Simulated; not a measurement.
Reactions of C$_{2}$HF$_{3}$O$_{2}$, SMILES `O=COC(F)(F)F`.

Calculated with an electronic-structure code (gas phase, PBE0-D4/def2-TZVP geometries, no zero-point term in ΔE). CCSD(T)/CBS adds triple-zeta CCSD(T) − MP2 to the extrapolated MP2 energy (def2 sets, frozen cores). This one scheme is used for every species. DFT in def2-TZVPP. B3LYP here is the variant with VWN-RPA as its local correlation; programs differ in this. For Se outer-core shells are correlated without core-valence functions, which leaves a few kJ/mol of doubt a bond. Scalar relativity is left out up to krypton. One conformer a species, not always the lowest.

```csv
reaction,r2SCAN-D4 (kcal/mol),B3LYP-D4 (kcal/mol),CCSD(T)/CBS(def2) (kcal/mol)
`O=COC(F)(F)F` + `FC(F)CC(F)F` → `FC(F)CC(F)(F)C(F)(F)F` + `O=CO`,-3.8,-3.2,-3.8
`O=COC(F)(F)F` + `S=CS` → `O=CSC=S` + `OC(F)(F)F`,-0.9,-1.0,-1.2
`O=COC(F)(F)F` + `C[SeH]` → `C[Se]C(F)(F)F` + `O=CO`,-2.9,-3.9,-3.2
`O=COC(F)(F)F` + NH₃ → `NC=O` + `OC(F)(F)F`,-11.0,-11.4,-9.6
```

Largest T1 diagnostic: 0.019, for `O=CSC=S`.

Wall-clock times of runs on species here: PBE0-D4/def2-TZVP vibrational analysis (11 runs), 7 s to 2.4 min each. They ran on 2 to 4 threads of various AMD EPYC and Arm Neoverse processors (where recorded), plus one NVIDIA H100 GPU for one of the runs. Some shared hosts and GPUs; development build.
